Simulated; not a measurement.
`C[SiH](F)[SeH]` + `NBCF` → `N[SiH](F)[SeH]` + `CBCF`  (redistribution)

Isolated molecules relaxed with PBE0-D4/def2-TZVP; ΔE leaves out vibrations. CCSD(T)/CBS adds triple-zeta CCSD(T) − MP2 to the extrapolated MP2 energy (def2 sets, frozen cores). DFT in def2-TZVPP. For Se outer-core shells are correlated without core-valence functions, which leaves a few kJ/mol of doubt a bond. Scalar relativity is left out up to krypton. One conformer a species, not always the lowest.

CCSD(T)/CBS gives +20.3 kcal/mol.

(1) Another level gave +20.8 kcal/mol. Which?
A. CCSD(T)/def2-TZVPP
B. LDA (SPW92)/def2-TZVPP
C. BHLYP-D4/def2-TZVPP
D. HF/def2-TZVPP

Largest T1 diagnostic among the species: 0.012.

Results:

(1) A. CCSD(T)/def2-TZVPP 20.8, BHLYP-D4 19.7, HF/def2-TZVPP 17.6, LDA (SPW92) 22.5 kcal/mol.

Leaving LDA and LC-ωPBE aside and taking each functional with its dispersion term where it has one, the values, not all of them listed here, spread over 2.3 kcal/mol, from B97M-V to PBE-D4. LDA lies +0.7 kcal/mol from PBE without D4. From BLYP to BHLYP (50 % exact exchange), in def2-TZVPP and without D4, ΔE moves by −1.6 kcal/mol. In def2-TZVPP, CCSD(T) changes the Hartree–Fock value by +3.1 kcal/mol (the triples alone add +0.6 kcal/mol) and MP2 changes it by +3.0 kcal/mol.

CCSD(T)/CBS has its own doubt, a few kJ/mol and more with outer-core shells, so smaller differences from it don't rank the levels.

Wall-clock times of runs on species here (8 to 10 atoms): PBE-D4/def2-TZVPP single point (4 runs), 2.1 to 2.5 s each; PBE0-D4/def2-TZVPP single point (4 runs), 2.3 to 3.8 s each; PBE0-D4/def2-TZVP relaxation (4 runs), 20 to 31 s each; PBE0-D4/def2-TZVP vibrational analysis (4 runs), 92 s to 1.9 min each. They ran on 2 to 4 threads of various Arm Neoverse and Intel Xeon processors (where recorded). Some hosts were shared, and the program was a development build.
